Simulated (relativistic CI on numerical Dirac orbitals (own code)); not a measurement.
# Bh31+: computed level list

Method of calculation: Dirac-Coulomb-Breit CI, orbitals from a KLI potential per configuration, QED by a radiative potential, unscaled Slater integrals (own radial code, finite nucleus).

Configurations in the expansion (outside the closed core [Kr] 4d10): 4f14.5s2.5p6.5d8, 4f14.5s2.5p6.5d7.5f, 4f14.5s2.5p5.5d9, 4f14.5s2.5p6.5d7.6s, 4f14.5s2.5p6.5d7.5g, 4f14.5s2.5p5.5d8.5f, 4f14.5s.5p6.5d9, 4f14.5s2.5p6.5d7.6p, 4f14.5s2.5p6.5d6.5f.6s, 4f14.5s2.5p5.5d8.5g, 4f14.5s.5p6.5d8.5f, 4f14.5s2.5p6.5d6.6s.6p, 4f14.5s2.5p6.5d7.6d, 4f14.5s2.5p5.5d8.6s, 4f14.5s2.5p6.5d7.6f, 4f14.5s2.5p6.5d7.7p, 4f14.5s2.5p5.5d8.6d, 4f13.5s2.5p6.5d9, 4f14.5p6.5d9.5f, 4f14.5s2.5p6.5d6.6s2, 4f14.5s2.5p6.5d5.5f.6s2, 4f14.5s2.5p6.5d5.5g.6s2, 4f14.5s2.5p5.5d6.5f.6s2, 4f14.5p6.5d10, 4f14.5p5.5d10.5f, 4f14.5p6.5d9.6s, 4f14.5p5.5d10.6s, 4f14.5p5.5d9.5f.6s. Double excitations out of closed p, d and f shells are left out; levels of such configurations are missing from the list, as are those of other unlisted configurations, and high levels can miss mixing partners. These lack a partner that the ground configuration has and come out too high: 4f14.5s2.5p5.5d8.5g, 4f14.5s2.5p5.5d8.6d.

The lowest level is 4f14.5s2.5p6.5d8 3F_4, with 85 % of that term; Hund's rules for 4f14.5s2.5p6.5d8 give 3F with J = 4, in agreement.

| No. | Configuration | Term | J | E (cm⁻¹) | % | Next component (%) | jj configuration (%) |
| --- | --- | --- | --- | --- | --- | --- | --- |
| 1 | 4f14.5s2.5p6.5d8 | 3F | 4 | 0 | 85 | 15 1G | 5d5/2^4 (99) |
| 2 | 4f14.5s2.5p6.5d8 | 1D | 2 | 21579 | 48 | 43 3P | 5d5/2^4 (99) |
| 3 | 4f14.5s2.5p6.5d8 | 3P | 0 | 75800 | 50 | 50 1S | 5d5/2^4 (98) |
| 4 | 4f14.5s2.5p6.5d8 | 3F | 3 | 219738 | 99 |  | 5d3/2^3 5d5/2^5 (99) |
| 5 | 4f14.5s2.5p6.5d8 | 3P | 2 | 242363 | 50 | 30 3F | 5d3/2^3 5d5/2^5 (99) |
| 6 | 4f14.5s2.5p6.5d8 | 3P | 1 | 251656 | 99 |  | 5d3/2^3 5d5/2^5 (99) |
| 7 | 4f14.5s2.5p6.5d8 | 1G | 4 | 255456 | 85 | 15 3F | 5d3/2^3 5d5/2^5 (99) |
| 8 | 4f14.5s2.5p6.5d8 | 3F | 2 | 458103 | 61 | 32 1D | 5d3/2^2 5d5/2^6 (99) |
| 9 | 4f14.5s2.5p6.5d8 | 1S | 0 | 520793 | 50 | 50 3P | 5d3/2^2 5d5/2^6 (99) |
| 10 | 4f14.5s2.5p5.5d9 | 1D° | 2 | 1430747 | 35 | 27 3P° | 5p3/2^3 5d5/2^5 (69) |
| 11 | 4f14.5s2.5p5.5d9 | 3D° | 3 | 1432361 | 32 | 23 4f14.5s2.5p6.5d7.5f 3D° | 5d5/2^3 5f5/2 (50) |
| 12 | 4f14.5s2.5p5.5d9 | 3F° | 4 | 1433259 | 69 | 12 4f14.5s2.5p6.5d7.5f 3F° | 5p3/2^3 5d5/2^5 (69) |
| 13 | 4f14.5s2.5p6.5d7.5f | 3G° | 4 | 1447592 | 24 | 19 4f14.5s2.5p5.5d9 3F° | 5d5/2^3 5f5/2 (75) |
| 14 | 4f14.5s2.5p6.5d7.5f | 5G° | 5 | 1450319 | 31 | 22 3G° | 5d5/2^3 5f5/2 (90) |
| 15 | 4f14.5s2.5p6.5d7.5f | 3P° | 2 | 1460035 | 24 | 23 5P° | 5d5/2^3 5f5/2 (93) |
| 16 | 4f14.5s2.5p6.5d7.5f | 5H° | 6 | 1465432 | 24 | 23 3H° | 5d5/2^3 5f5/2 (88) |
| 17 | 4f14.5s2.5p6.5d7.5f | 3D° | 1 | 1468461 | 49 | 11 5D° | 5d5/2^3 5f5/2 (83) |
| 18 | 4f14.5s2.5p6.5d7.5f | 3I° | 7 | 1470611 | 31 | 21 3K° | 5d5/2^3 5f5/2 (96) |
| 19 | 4f14.5s2.5p6.5d7.5f | 3F° | 2 | 1471625 | 40 | 19 3D° | 5d5/2^3 5f5/2 (79) |
| 20 | 4f14.5s2.5p6.5d7.5f | 3F° | 3 | 1480750 | 21 | 16 4f14.5s2.5p5.5d9 3D° | 5d5/2^3 5f5/2 (46) |
| 21 | 4f14.5s2.5p6.5d7.5f | 3G° | 4 | 1481720 | 30 | 21 1G° | 5d5/2^3 5f5/2 (92) |
| 22 | 4f14.5s2.5p6.5d7.5f | 3F° | 3 | 1489140 | 34 | 23 3G° | 5d5/2^3 5f5/2 (87) |
| 23 | 4f14.5s2.5p6.5d7.5f | 3P° | 0 | 1501602 | 58 | 35 5D° | 5d5/2^3 5f5/2 (98) |
| 24 | 4f14.5s2.5p6.5d7.5f | 3H° | 6 | 1506445 | 44 | 26 5G° | 5d5/2^3 5f7/2 (88) |
| 25 | 4f14.5s2.5p6.5d7.5f | 5I° | 8 | 1509839 | 55 | 38 3K° | 5d5/2^3 5f7/2 (99) |
| 26 | 4f14.5s2.5p6.5d7.5f | 3D° | 1 | 1516956 | 31 | 21 3P° | 5d5/2^3 5f5/2 (67) |
| 27 | 4f14.5s2.5p6.5d7.5f | 3F° | 3 | 1517506 | 33 | 16 3G° | 5d5/2^3 5f5/2 (91) |
| 28 | 4f14.5s2.5p6.5d7.5f | 3G° | 5 | 1517508 | 25 | 19 3H° | 5d5/2^3 5f5/2 (69) |
| 29 | 4f14.5s2.5p6.5d7.5f | 5H° | 7 | 1522001 | 41 | 41 3I° | 5d5/2^3 5f7/2 (95) |
| 30 | 4f14.5s2.5p6.5d7.5f | 3D° | 2 | 1522966 | 35 | 22 1D° | 5d5/2^3 5f7/2 (87) |
| 31 | 4f14.5s2.5p6.5d7.5f | 3G° | 4 | 1527582 | 31 | 22 3F° | 5d5/2^3 5f5/2 (78) |
| 32 | 4f14.5s2.5p6.5d7.5f | 3D° | 2 | 1530538 | 31 | 21 3F° | 5d5/2^3 5f5/2 (82) |
| 33 | 4f14.5s2.5p6.5d7.5f | 3P° | 1 | 1537016 | 24 | 21 4f14.5s2.5p5.5d9 1P° | 5p3/2^3 5d5/2^5 (39) |
| 34 | 4f14.5s2.5p6.5d7.5f | 3G° | 5 | 1544637 | 42 | 25 3H° | 5d5/2^3 5f7/2 (69) |
| 35 | 4f14.5s2.5p6.5d7.5f | 3F° | 4 | 1558129 | 34 | 23 1G° | 5d5/2^3 5f7/2 (81) |
| 36 | 4f14.5s2.5p6.5d7.5f | 3D° | 3 | 1565054 | 19 | 16 3F° | 5d5/2^3 5f7/2 (51) |
| 37 | 4f14.5s2.5p6.5d7.5f | 3H° | 6 | 1568018 | 49 | 28 5G° | 5d5/2^3 5f7/2 (97) |
| 38 | 4f14.5s2.5p6.5d7.5f | 3F° | 4 | 1581841 | 43 | 13 3G° | 5d5/2^3 5f7/2 (88) |
| 39 | 4f14.5s2.5p6.5d7.5f | 3P° | 2 | 1589586 | 30 | 20 3D° | 5d5/2^3 5f7/2 (95) |
| 40 | 4f14.5s2.5p6.5d7.5f | 5D° | 4 | 1591477 | 20 | 17 3G° | 5d5/2^3 5f7/2 (65) |
| 41 | 4f14.5s2.5p6.5d7.5f | 3H° | 5 | 1595153 | 21 | 16 5H° | 5d5/2^3 5f7/2 (57) |
| 42 | 4f14.5s2.5p6.5d7.5f | 3P° | 1 | 1600004 | 31 | 25 3D° | 5d5/2^3 5f7/2 (68) |
| 43 | 4f14.5s2.5p6.5d7.5f | 3D° | 2 | 1601400 | 29 | 19 3F° | 5d5/2^3 5f7/2 (52) |
| 44 | 4f14.5s2.5p6.5d7.5f | 3G° | 5 | 1603042 | 40 | 24 5F° | 5d5/2^3 5f7/2 (95) |
| 45 | 4f14.5s2.5p6.5d7.5f | 3D° | 3 | 1607611 | 35 | 16 1F° | 5d5/2^3 5f7/2 (92) |

Energies count from the lowest computed level; ° marks odd parity. Filled j subshells are mostly left out of the jj labels.

The mean weight of the leading LS term, summed over parents, in these 45 levels is 42 %, and that of the leading jj configuration (from the same eigenvectors) 82 %, so jj coupling describes them better and the LS labels are nominal.

At this charge energies of transitions that change n are usually good to better than 1 %, and those within a shell (Δn = 0) to a few per cent. Terms inside the open d or f shell come out 10 to 20 % too wide with unscaled integrals.

LS names give the leading component of a level, which can be under half, so a name can repeat, a term be missing and a line seem to break the LS rules.

Time and hardware: the calculation behind this took 10 s on one thread of Arm Neoverse V1. The host was shared, so the time is rough.
